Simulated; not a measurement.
H3SSi, SMILES `[SiH3][S+]` (charge 1, multiplicity 3).

Cartesian coordinates (Å):
SMILES: [SiH3][S+]
```xyz
5

Si    -0.2769     0.0137     0.0044
S      1.9588    -0.0971    -0.0314
H     -0.6248    -0.9099    -1.0939
H     -0.4943     1.4514    -0.2533
H     -0.5629    -0.4581     1.3742
```
Charge +1, spin multiplicity 3.

Frozen-core energies in 6-31g from the program at a geometry from B3LYP-D3(BJ)/def2-TZVP; the HF reference has <S^2> = 2.01 and the T1 diagnostic is 0.017.

```csv
level,energy (Ha),difference from CCSDTQ (mHa)
HF,-687.78726,101.56
MP2,-687.86045,28.38
CCSD,-687.88661,2.22
CCSD(T),-687.88819,0.63
CCSDT,-687.88876,0.06
CCSDT(Q),-687.88882,0.01
CCSDTQ,-687.88882,0.00
```
